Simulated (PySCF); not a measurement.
All values below come from PySCF with B3LYP-D3(BJ)/def2-TZVP. Isolated molecules, 0 K electronic values unless said otherwise. B3LYP has the VWN-RPA correlation part, as in Gaussian. 

Reference species (SMILES): `CC(=O)C#N` (neutral, multiplicity 1).

| Quantity | Value |
|---|---|
| S1 oscillator strength | 0.000 |
| LUMO | -2.77 eV |

Changed species: `C([SeH])#N` (X = selanyl; the reference has X = acetyl).

Task: Give the shifts of the S1 oscillator strength and LUMO.

Result: the S1 oscillator strength hardly moves; the LUMO rises by 1.28 eV, to -1.49 eV.
